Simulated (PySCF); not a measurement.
Constitutional and geometric isomers with formula C3H5N. Gas-phase values, no solvent. One relaxed conformer stands for each flexible species; it need not be the lowest. Strings in code marks are SMILES.

These are B3LYP-D3(BJ)/def2-TZVP (PySCF) values and carry that method's errors. B3LYP has the VWN-RPA correlation part, as in Gaussian. Excitations are Tamm–Dancoff values on a coarser integration grid. The basis has no diffuse functions, so Rydberg states are missing or too high.

```
species                               S1 excitation (TDA) (eV)  dipole moment (D)  S1 oscillator strength
------------------------------------  ------------------------  -----------------  ----------------------
`C(C#C)N`                                                 6.32                  –                   0.057
`C(#C)NC`                                                 5.26                  ?                   0.001
`C1=CNC1`                                                    ?               1.07                   0.009
`C=C=CN`                                                  4.34                  –                   0.000
`C=C=NC`                                                  4.77               1.41                       ?
`[H]/N=C\C=C` (C–C–C–N torsion 180°)                      4.59                  –                   0.004
`C=CN=C` (C–C–N–C torsion 180°)                           4.44                  –                       ?
`C(N)#CC`                                                 5.36               1.30                   0.003
`C(C#N)C`                                                 7.73                  ?                       ?
`N=C1CC1`                                                 4.88               2.32                   0.003
`NC1=CC1`                                                 5.32               2.05                   0.005
`NC1C=C1`                                                    ?                  –                   0.009
```

**Question.** Complete the blanks.

**Answer.** 
- `C(#C)NC`, dipole moment (D): 1.87
- `C1=CNC1`, S1 excitation (TDA) (eV): 5.83
- `C=C=NC`, S1 oscillator strength: 0.001
- `C=CN=C` (C–C–N–C torsion 180°), S1 oscillator strength: 0.001
- `C(C#N)C`, dipole moment (D): 4.11
- `C(C#N)C`, S1 oscillator strength: 0.000
- `NC1C=C1`, S1 excitation (TDA) (eV): 4.84
